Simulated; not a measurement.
Family: 14-atom H-ended SiSn nanodots. Gas-phase values, no solvent. Each species was relaxed from one start; no search for lower structures was made at this level. In the def2 sets, heavy atoms carry core potentials. All members: neutral, multiplicity 1. Level: PBE0-D3(BJ)/def2-SVP // PBE-D3(BJ)/def2-SVP.  The sites of the replaced atoms aren't shown; other arrangements give other values. Orbital energies are measured against the vacuum level.

```tsv
species	k (number of Sn atoms)	HOMO (eV)
Si14H20 nanodot	0	-7.34
Si13Sn1H20 nanodot, form with Sn on one chosen set of sites	1	-7.24
Si12Sn2H20 nanodot, form with Sn on one chosen set of sites	2	withheld
Si11Sn3H20 nanodot, form with Sn on one chosen set of sites	3	-7.12
Si10Sn4H20 nanodot, form with Sn on one chosen set of sites	4	-7.13
Si8Sn6H20 nanodot, form with Sn on one chosen set of sites	6	-7.01
```

Question: Fit HOMO = a + b·x to the 5 complete rows by least squares, with x = k, the number of Sn atoms. Give a, b and the rms residual, and predict the withheld value.

Answer: Means of the 5 rows: x̄ = 2.8, ȳ = -7.168 eV. Σ(x − x̄)² = 22.8 and Σ(x − x̄)(y − ȳ) = 1.172, so b = 0.051 and a = ȳ − b·x̄ = -7.311 eV. The rms residual is 0.025 eV. At x = 2 the line gives -7.21 eV. The run for Si12Sn2H20 nanodot, form with Sn on one chosen set of sites gave -7.19 eV, so the line is off by 0.02 eV, within twice the rms residual.

Codes: unnamed code.
